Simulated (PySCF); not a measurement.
[Sm(mal)]+ at several levels of theory

Computed with PySCF 2.14.0 (density fitting, no spin-orbit coupling) at the geometry relaxed with PBE0:

```xyz
9
[Sm(mal)]+ (singlet in the valence; each metal's 4f electrons, 6 of them, lie in its core potential, out of spins and levels)
Sm    0.0000    0.0000   -0.5943
O     1.3983    0.0000    1.2135
O    -1.3983    0.0000    1.2135
C     1.2328    0.0000    2.4747
C    -1.2328    0.0000    2.4747
C     0.0000    0.0000    3.1365
H     2.1493    0.0000    3.0923
H    -2.1493    0.0000    3.0923
H     0.0000    0.0000    4.2271
```

```
level                                                              basis    state  HOMO (eV)  gap (eV)  charge on Sm1 (e)  population of f-type functions on Sm1 (polarisation alone where 4f lies in the core)  dipole about the centre of mass (D)  largest force component (eV/Å)
 PBE0      Sm lcecp-0-SVP with ECP52, O def2-SVP, C def2-SVP, H def2-SVP  singlet          –         –               1.34                                                                                  0.03                                 3.87                            0.01
  PBE                                                           the same  singlet          –         –               1.24                                                                                  0.03                                 3.49                            0.90
 PBE0  Sm lcecp-0-TZVP with ECP52, O def2-TZVP, C def2-TZVP, H def2-TZVP  singlet          –         –               1.47                                                                                  0.04                                 3.94                            0.33
```

In the lcecp rows the 4f levels are missing from HOMO and gap, and the state counts the valence alone.

Charges are Mulliken's, which hang on the basis. The relaxation used the grid (50, 194), these runs (75, 302) or, all-electron (x2c bases, spin-free X2C Hamiltonian), (99, 590).

Q: What does M06-L with Sm lcecp-0-SVP with ECP52, O def2-SVP, C def2-SVP, H def2-SVP give here?

A: state singlet, charge on Sm1 (e) 1.39, population of f-type functions on Sm1 (polarisation alone where 4f lies in the core) 0.02, dipole about the centre of mass (D) 4.26, largest force component (eV/Å) 0.46. Time: 14 s on 2 threads of Arm Neoverse V1 (shared host), from an already converged density.

An lcecp potential fixes the number of 4f electrons, so in runs with it no electron can move into or out of that shell.
